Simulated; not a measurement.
Consider the cleavage of the Al–Si bond: `CB(O)[SiH2][AlH2]` + `N[SiH2]O[SiH3]` → `[AlH2][NH][SiH2]O[SiH3]` + `CB(O)[SiH3]`.

Gas-phase electronic energies from the program, PBE0-D4/def2-TZVP geometries. CCSD(T)/CBS adds triple-zeta CCSD(T) − MP2 to the extrapolated MP2 energy (def2 sets, frozen cores). DFT in def2-TZVPP. HSE06 is defined as in plane-wave codes. One conformer a species, not always the lowest.

| level | ΔE (kJ/mol) |
| --- | --- |
| B97M-V | -91.3 |
| PBE0-D4 | -80.3 |
| r2SCANh-D4 | -90.7 |
| r2SCAN0-D4 | -91.2 |
| HSE06-D4 | -80.0 |
| CCSD/def2-SVP | -101.8 |
| MP2/def2-TZVPP | -104.7 |
| SCS-MP2/def2-TZVPP | -106.8 |

(1) What does CCSD(T)/CBS give? (Estimate.)

Largest T1 diagnostic among the species: 0.014.

Results:

(1) The program gave: -96.4 kJ/mol. The listed levels differ from it by 5.1, 16.1, 5.7, 5.2, 16.4, -5.4, -8.3, -10.4 kJ/mol.

From PBE to PBE0 (25 % exact exchange), in def2-TZVPP and without D4, ΔE moves by −4.2 kJ/mol. Leaving LDA and LC-ωPBE aside and taking each functional with its dispersion term where it has one, the values, not all of them listed here, spread over 25.5 kJ/mol, from CAM-B3LYP-D4 to PBE-D4. LDA lies −3.8 kJ/mol from PBE without D4.

CCSD(T)/CBS has its own doubt, a few kJ/mol and more with outer-core shells, so smaller differences from it don't rank the levels.

Wall-clock times of runs on species here (11 to 13 atoms): HSE06-D4/def2-TZVPP single point, 2.2 s on 4 threads; CCSD(T)/def2-TZVPP single point (4 runs), 59 s to 5.3 min each on 2 to 4 threads. They ran on Arm Neoverse V1 or Intel Xeon Platinum 8259CL (where recorded). Some hosts were shared, so the times are rough. The program was a development build.
